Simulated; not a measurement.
All-electron atom: the francium ion Fr44+ in [Kr] 4d7. Calculated with a radial shooting solver on a logarithmic mesh with Libxc functionals: Dirac Kohn-Sham, relativistic LDA (MacDonald-Vosko exchange, VWN5 correlation), spin-unpolarised, spherical densities, finite nucleus; open shells fill j = l - 1/2 first; Fermi nuclear charge, rms radius 5.6951 fm.

Radial electron density D(r) = 4 pi r^2 rho(r):

```
   r/bohr * D(r) (the largest magnitude, 165, reaches the edge; | marks zero)
 0.001511 |         *
 0.001921 |            *
 0.002442 |                *
 0.003104 |                      *
 0.003946 |                           *
 0.005016 |                                 *
 0.006377 |                                      *
 0.008106 |                                          *
  0.01031 |                                          *
   0.0131 |                                         *
  0.01665 |                                      *
  0.02117 |                                      *
   0.0267 |                                         *
  0.03394 |                                                 *
  0.04315 |                                                      *
  0.05485 |                                                    *
  0.06973 |                                             *
  0.08864 |                                           *
   0.1127 |                                                 *
   0.1433 |                                               *
   0.1821 |                               *
   0.2315 |                    *
   0.2943 |                     *
   0.3741 |                 *
   0.4756 |       *
   0.6046 |*
   0.7686 *
   0.9771 *
```

D(r) has 4 maxima, at r = 0.00982, 0.0456, 0.124, 0.306 bohr, and minima at 0.0195, 0.0818, 0.247 bohr, inside which lie 2.04, 11.08, 29.31 electrons.

Cost: the run behind this took 0.09 s of wall time on one thread (processor not recorded).
